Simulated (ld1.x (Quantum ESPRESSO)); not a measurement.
PBE PAW dataset for Au (Z = 79), fully relativistic all-electron reference.

ld1.x (Quantum ESPRESSO) 7.5 input, shortened:

```
&input
   title='Au', zed=79., rel=2, dft='PBE', iswitch=3,
   config='[Xe] 4f14 5d10 6s1 6p0', rel_dist='average'
 /
 &inputp
   pseudotype=3, lpaw=.true., tm=.true., lloc=-1, rcloc=1.35,
   nlcc=.true., new_core_ps=.true.,
   which_augfun='PSQ', rmatch_augfun_nc=.true.
 /
6
5S  1  0   2.00   0.00  1.50  1.65  0.0
6S  2  0   1.00   0.00  1.50  1.65  0.0
5P  2  1   6.00   0.00  1.40  1.65  0.0
6P  3  1   0.00   0.00  1.40  1.65  0.0
5D  3  2  10.00   0.00  1.90  2.15  0.0
5D  3  2   0.00  -0.10  1.90  2.15  0.0
 &test
   configts(1)='5s2 5p6 5d10 6s1 6p0'
 /
```

Open shells are filled in proportion to 2j + 1 (rel_dist='average').

All-electron outer shells of the reference configuration (PBE, scalar-relativistic, ld1.x):

```
shell  level (eV)  outermost node (bohr)  outermost maximum (bohr)
   4d     -325.90                   0.20                      0.41
   5s     -108.37                   0.48                      0.84
   4f      -81.12                      –                      0.37
   5p      -59.78                   0.52                      0.96
   5d       -6.88                   0.56                      1.21
   6s       -5.76                   1.11                      2.32
   6p       -0.77                   1.32                      3.64
```

Question: Does this generation succeed?

Answer: No. ld1.x (Quantum ESPRESSO) 7.5 stopped with "new_paw_hamiltonian: negative rho": the spherical valence density built from the smooth waves and the augmentation charge turned negative at some radius.

Run time: the calculation behind this lasted 0.33 s of wall time on one thread (processor not recorded).
